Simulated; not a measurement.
Geometry optimisation, RKS PBE-D4/def2-SVP.

Input:

```yaml
crystal:
  periodic: [false, false, false]
  atoms:
    - { symbol: C, position_ang: [-0.3986, 1.262, -1.7352] }
    - { symbol: "N", position_ang: [0.6394, 0.7172, -1.4003] }
    - { symbol: C, position_ang: [0.6407, -0.3079, -0.4012] }
    - { symbol: O, position_ang: [0.4005, 0.2521, 0.8511] }
    - { symbol: Sb, position_ang: [0.3842, -1.2704, 2.2078] }
    - { symbol: H, position_ang: [-0.4233, 2.091, -2.5132] }
    - { symbol: H, position_ang: [-1.3702, 1.0486, -1.2836] }
    - { symbol: H, position_ang: [1.59501, 0.48864, -1.74113] }
    - { symbol: H, position_ang: [1.7081, -0.7057, -0.2997] }
    - { symbol: H, position_ang: [-1.2173, -1.8197, 1.7766] }
    - { symbol: H, position_ang: [-0.3037, -0.2177, 3.4914] }
basis:
  gaussian: { orbitals: def2-SVP }
hamiltonian:
  xc: pbe
  dispersion: d4
relax:
  f_tol: 0.02
  max_steps: 50
```

Launched with:

```bash
$ dft run input.yaml --threads 2 --pin off --max-ram 3072MiB --backend cpu --events-out ev --progress --plain --runs-dir out
```

Task: Where does it end, and by what steps?

Result: It converged. After 41 steps the energy has fallen by 4.435 eV; H6 moved furthest, 2.56 Å. Parted: O4–Sb5 (2.04 → 2.81 Å). Joined: C1–Sb5 (4.75 → 2.24 Å).

| step | energy less start (eV) | largest force component (eV/Å) | accepted |
| --- | --- | --- | --- |
| 0 | 0.0000 | 7.461 | yes |
| 2 | -1.7565 | 2.222 | yes |
| 4 | -2.1561 | 0.475 | yes |
| 6 | -2.3332 | 0.803 | yes |
| 8 | -2.4616 | 0.234 | yes |
| 10 | -2.5293 | 0.462 | yes |
| 12 | -2.5718 | 0.310 | yes |
| 14 | -2.7817 | 0.865 | yes |
| 16 | -3.6072 | 2.077 | yes |
| 18 | -4.2469 | 1.566 | yes |
| 20 | -4.3862 | 0.314 | yes |
| 22 | -4.4054 | 0.105 | yes |
| 24 | -4.4133 | 0.099 | yes |
| 26 | -4.4160 | 0.139 | no |
| 28 | -4.4235 | 0.039 | yes |
| 30 | -4.4249 | 0.192 | yes |
| 32 | -4.4301 | 0.168 | yes |
| 34 | -4.4314 | 0.070 | yes |
| 36 | -4.4337 | 0.167 | yes |
| 38 | -4.4346 | 0.070 | yes |
| 40 | -4.4350 | 0.038 | yes |
| 41 | -4.4352 | 0.017 | yes |

```xyz
11
Properties=species:S:1:pos:R:3
C -0.556 0.322 -0.610
N 0.828 0.497 -1.008
C 1.907 0.170 -0.249
O 1.866 -0.362 0.859
Sb -0.837 -1.071 1.123
H -1.137 -0.120 -1.446
H -1.026 1.291 -0.341
H 1.020 0.945 -1.907
H 2.879 0.430 -0.753
H -2.565 -0.751 0.976
H -0.724 0.187 2.308
```

Run time: 110 s on 2 threads of Intel(R) Xeon(R) Platinum 8259CL CPU @ 2.50GHz (Skylake/Cascade Lake), with other jobs on the host, peak memory 0.17 GiB.
